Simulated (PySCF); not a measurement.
## How methods differ on the fine-structure interval of Fm⁸¹⁺

Fm⁸¹⁺ [Ar] 3d1 [3d3/2^1, M_J = 3/2] → Fm⁸¹⁺ [Ar] 3d1 [3d5/2^1, M_J = 5/2], as a difference of total energies. Calculation: PySCF 2.14, in an uncontracted even-tempered set (14 s from 34 bohr⁻², ratio 2.8; 13 p from 44 bohr⁻², ratio 2.8; 8 d from 44 bohr⁻², ratio 2.8; 3 f from 130 bohr⁻², ratio 3); the two-component X2C-1e Hamiltonian. Correlated levels: [Ne] frozen; the 70 highest virtual spinors dropped. "Screened" scales the spin-orbit matrix elements by Boettger's factors to mimic the two-electron term; Breit and QED terms are absent.

| method | fine-structure interval (cm⁻¹) |
| --- | --- |
| GHF (screened spin-orbit) | 2536100 |
| GMP2 (screened spin-orbit) | 2537600 |
| GHF (bare spin-orbit) | 2823600 |
